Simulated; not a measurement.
`C[O][Zn][OH]` + H₂ → `C[O][ZnH]` + H₂O at 500 K and 1 bar (hydrogenolysis of a Zn–O bond).

Calculated with an electronic-structure code (gas phase, PBE0-D4/def2-TZVP geometries, no zero-point term in ΔE). CCSD(T)/CBS adds triple-zeta CCSD(T) − MP2 to the extrapolated MP2 energy (def2 sets, frozen cores). This one scheme is used for every species. Scalar relativity is left out up to krypton. One conformer a species, not always the lowest.

| species | CCSD(T)/CBS energy (Eh) | H − E (kJ/mol) | S (J/(mol·K)) |
| --- | --- | --- | --- |
| `C[O][Zn][OH]` | -1969.20515 | 181.8 | 388.0 |
| H₂ | -1.17544 | 41.0 | 145.5 |
| `C[O][ZnH]` | -1893.99751 | 156.0 | 340.2 |
| H₂O | -76.37941 | 73.2 | 206.3 |

H − E and S are ideal-gas, rigid-rotor, harmonic terms from PBE0-D4/def2-TZVP, for one conformer and one mirror image of each species. The MP2-based limit puts H₂ 0.8 mEh under its directly extrapolated value; such offsets cancel only in part. 1 Eh = 2625.50 kJ/mol, R = 8.31446 J/(mol·K).

Problem. By hand: ΔE, ΔH, ΔS and ΔG.

Solution. ΔE = (-1893.99751) + (-76.37941) − (-1969.20515) − (-1.17544) = 0.00367 Eh = 9.6 kJ/mol. Δ(H − E) = 156.0 + 73.2 − 181.8 − 41.0 = 6.4, so ΔH = 16.0 kJ/mol. ΔS = 340.2 + 206.3 − 388.0 − 145.5 = 13.0 J/(mol·K). ΔG = 16.0 − 500 × (13.0)/1000 = 9.5 kJ/mol.

Problem. By hand: the equilibrium constant, and the temperature at which ΔG would vanish if ΔH and ΔS stayed fixed.

Solution. log₁₀ K = −ΔG/(RT ln 10) = -1.0. ΔG = 0 at ΔH/ΔS = 1231 K, though so small a ΔS makes that figure unsure.

TΔS isn't small against ΔH here. A doubt of 5 kJ/mol in ΔE shifts log₁₀ K by 0.5 here. Other conformers and mirror images would add mixing entropy, several J/(mol·K) or more a flexible species. These are equilibria of isolated gas molecules and say nothing of rates. Largest T1 diagnostic: 0.017 (customary marks: 0.02 for closed shells, 0.045 for open ones).

Wall-clock times of runs on species here (2 to 8 atoms): PBE0-D4/def2-TZVP relaxation (4 runs), 0.15 to 19 s each; PBE0-D4/def2-TZVP vibrational analysis (4 runs), 0.15 to 81 s each. They ran on 2 to 4 threads of AMD EPYC 7R13 or Arm Neoverse V1 (where recorded). Some hosts were shared with other jobs. The program was a development build.
